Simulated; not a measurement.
Reactions of `N=C([SiH3])BO`.

Gas-phase electronic energies from the program, PBE0-D4/def2-TZVP geometries. CCSD(T)/CBS is the MP2 limit (def2-TZVPP, def2-QZVPP) plus CCSD(T) − MP2 in def2-TZVPP, frozen cores. This one scheme is used for every species. def2 core potentials past Kr. For Ge, In, Te outer-core shells are correlated without core-valence functions, which leaves a few kJ/mol of doubt a bond. Scalar relativity is left out up to krypton. One conformer a species, not always the lowest.

| reaction | MP2/CBS(def2) (kJ/mol) | CCSD(T)/CBS(def2) (kJ/mol) |
| --- | --- | --- |
| `N=C([SiH3])BO` + CH₃SH → `CSBO` + `N=C[SiH3]` | -66 | -62 |
| `N=C([SiH3])BO` + `OCO[SiH3]` → `OBOCO` + `N=C([SiH3])[SiH3]` | -31 | -32 |
| `N=C([SiH3])BO` + `CC[Si]O` → `CC[Si]O[SiH3]` + `N=CBO` | -118 | -116 |
| `N=C([SiH3])BO` + `N[SiH3]` → `[SiH3][SiH3]` + `N=C(N)BO` | 37 | 32 |
| `N=C([SiH3])BO` + `F[CH2][InH2]` → `F[CH2][InH][SiH3]` + `N=CBO` | -57 | -56 |
| `N=C([SiH3])BO` + H₂Te → `OB[TeH]` + `N=C[SiH3]` | -47 | -40 |
| `N=C([SiH3])BO` + `[SH][GeH3]` → `OBS` + `N=[C]([SiH3])[GeH3]` | -7 | -4 |
| `N=C([SiH3])BO` + `C[O][Al]([OH])[Cl]` → `[OH][Al]([Cl])[O][SiH3]` + `CC(=N)BO` | -209 | -201 |
| `N=C([SiH3])BO` + `CCOBF` → `OBOBF` + `CCC(=N)[SiH3]` | -171 | -162 |
| `N=C([SiH3])BO` + `COC(N)N` → `COC(N)[SiH3]` + `N=C(N)BO` | -21 | -14 |

Largest T1 diagnostic: 0.014, for `N=C(N)BO`.

Wall times of runs on species here (3 to 14 atoms): PBE0-D4/def2-TZVPP single point (28 runs), 0.25 to 6.5 s each; PBE0-D4/def2-TZVP vibrational analysis (21 runs), 1.5 s to 4.3 min each. They ran on 2 to 4 threads of various AMD EPYC, Arm Neoverse and Intel Xeon processors (where recorded). Some hosts were shared with other jobs. The program was a development build.
